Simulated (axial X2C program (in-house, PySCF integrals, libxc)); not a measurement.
Spin–orbit effects down a group: molecules with Mg, PBE0

Computed with an in-house relativistic program for diatomic molecules, spin-free (one-electron X2C) or two-component (2c: spin–orbit coupling with atomic mean-field Coulomb and Gaunt terms, which also bring small scalar terms), in Dyall basis sets with cores contracted in-house; open shells are unrestricted.

Basis sets: Ba dyall-cv3z, Mg dyall-cv3z, Ra dyall-cv3z, Sr dyall-cv3z.

```
molecule  spin-free state  Re (Å)  ωe (cm⁻¹)  De (eV)  2c state  Re 2c (Å)  ωe 2c (cm⁻¹)  De 2c (eV)
    MgSr   M_S = 0, Λ = 0   4.076       72.0     0.14     Ω = 0      4.076          72.0        0.14
    MgBa   M_S = 0, Λ = 0   4.227       69.3     0.16     Ω = 0      4.226          69.4        0.16
    MgRa   M_S = 0, Λ = 0   4.383       60.9     0.12     Ω = 0      4.370          61.3        0.12
```

Q: Work out the shifts from the spin-free to the two-component result.

A: 

| molecule | 2c state | ΔRe (Å) | Δωe (cm⁻¹) | ΔDe (eV) |
| --- | --- | --- | --- | --- |
| MgSr | Ω = 0 | 0.000 | 0.0 | 0.00 |
| MgBa | Ω = 0 | -0.001 | 0.1 | 0.00 |
| MgRa | Ω = 0 | -0.013 | 0.4 | 0.00 |

Shifts of one unit in the last digit are rounding.

Each entry is the lowest single determinant of a limited PBE0 search at one distance. De goes to single-determinant-based atoms at the same level (for ions the charge split of lowest energy) and is withheld (n/a) where an atom does not fit its ground term or J level. Main or longest-lived isotopes.

Time and hardware: 6 timed runs behind this (inputs of 2 atoms) took 2.6 to 8.6 s of wall time each (median 5.8 s), on one thread of various Arm Neoverse and Intel Xeon processors. The hosts were shared with other jobs.
